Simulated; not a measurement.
The numbers below are computed, except where a source is named.
All-electron atom: Es XI in [Hg] 5f7 6p2. Level of theory: Dirac Kohn-Sham, PBE, spin-unpolarised, spherical densities, finite nucleus; open shells fill j = l - 1/2 first; Fermi nuclear charge, rms radius 5.85 fm (estimated from 0.836 A^(1/3) + 0.57 fm) (a radial shooting solver on a logarithmic mesh with Libxc functionals).

Unscreened Slater integrals over Kohn-Sham orbitals (cm^-1). Large and small components are both included. Empty in this configuration: 6p3/2.

\begin{tabular}{lr}
integral & value \\ \hline
F0(5f7/2,5f7/2) & 207310 \\
F2(5f7/2,5f7/2) & 106710 \\
F4(5f7/2,5f7/2) & 71101 \\
F6(5f7/2,5f7/2) & 52751 \\
F0(5f7/2,5f5/2) & 208990 \\
F2(5f7/2,5f5/2) & 107490 \\
F4(5f7/2,5f5/2) & 71610 \\
G2(5f7/2,5f5/2) & 107300 \\
G4(5f7/2,5f5/2) & 71505 \\
G6(5f7/2,5f5/2) & 53052 \\
F0(5f7/2,6p1/2) & 174000 \\
G4(5f7/2,6p1/2) & 40685 \\
F0(5f7/2,6s1/2) & 181830 \\
G3(5f7/2,6s1/2) & 53185 \\
F0(5f7/2,6p3/2) & 160100 \\
F2(5f7/2,6p3/2) & 69727 \\
G2(5f7/2,6p3/2) & 36706 \\
G4(5f7/2,6p3/2) & 29284 \\
F0(5f5/2,5f5/2) & 210720 \\
F2(5f5/2,5f5/2) & 108350 \\
F4(5f5/2,5f5/2) & 72189 \\
F0(5f5/2,6p1/2) & 174840 \\
G2(5f5/2,6p1/2) & 51935 \\
F0(5f5/2,6s1/2) & 182800 \\
G3(5f5/2,6s1/2) & 51921 \\
F0(5f5/2,6p3/2) & 160730 \\
F2(5f5/2,6p3/2) & 69090 \\
G2(5f5/2,6p3/2) & 35276 \\
G4(5f5/2,6p3/2) & 28331 \\
F0(6p1/2,6p1/2) & 157000 \\
F0(6p1/2,6s1/2) & 161920 \\
G1(6p1/2,6s1/2) & 112860 \\
F0(6p1/2,6p3/2) & 147490 \\
G2(6p1/2,6p3/2) & 75501 \\
F0(6s1/2,6s1/2) & 167540 \\
F0(6s1/2,6p3/2) & 151220 \\
G1(6s1/2,6p3/2) & 90429 \\
F0(6p3/2,6p3/2) & 140160 \\
F2(6p3/2,6p3/2) & 77609 \\
\end{tabular}

The calculation behind this took 0.2 s of wall time on one thread (processor not recorded).
